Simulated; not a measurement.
The numbers below are computed, except where a source is named.
The caesium ion Cs+, configuration [Kr] 4d9 5s2 5p6 6s1 (not the ground configuration).

Code: a radial shooting solver on a logarithmic mesh with Libxc functionals. Model: scalar-relativistic Kohn-Sham, MS2 meta-GGA, spin-unpolarised, spherical densities, finite nucleus; meta-GGA in the generalised Kohn-Sham scheme; Fermi nuclear charge, rms radius 4.8041 fm.

Energy parts (eV):
total: -211797.91
kinetic: 223157.48
electron-nucleus: -511560.71
Hartree: 81795.95
exchange-correlation: -5190.62

Orbitals (lengths in bohr, moments of r in powers of bohr):
orbital  occ.  eigenvalue (eV)      <r>
1s          2        -35854.08  0.02610
2s          2        -5650.034   0.1120
2p          6        -5065.339  0.09821
3s          2        -1196.628   0.2982
3p          6        -1007.281   0.2966
3d         10        -731.2905   0.2735
4s          2        -242.7043   0.6906
4p          6        -181.5790   0.7330
4d          9         -92.5424   0.8217
5s          2         -39.1737    1.682
5p          6         -24.5699    1.936
6s          1          -7.3030    4.533
5d          0          -6.9413    3.137
6p          0          -4.9186    5.452

The highest occupied level is 6s at -7.303 eV. The electron density at the nucleus is 3.065e+05 e/bohr^3 (large components only). Summed over all electrons, <r^2> = 68.22 bohr^2, which gives a Langevin (diamagnetic) susceptibility term of -54 x 10^-6 cm^3/mol. The density falls to 0.001 e/bohr^3 at r = 4.77 bohr.

Cost: the calculation behind this took 0.18 s of wall time on one thread (processor not recorded).
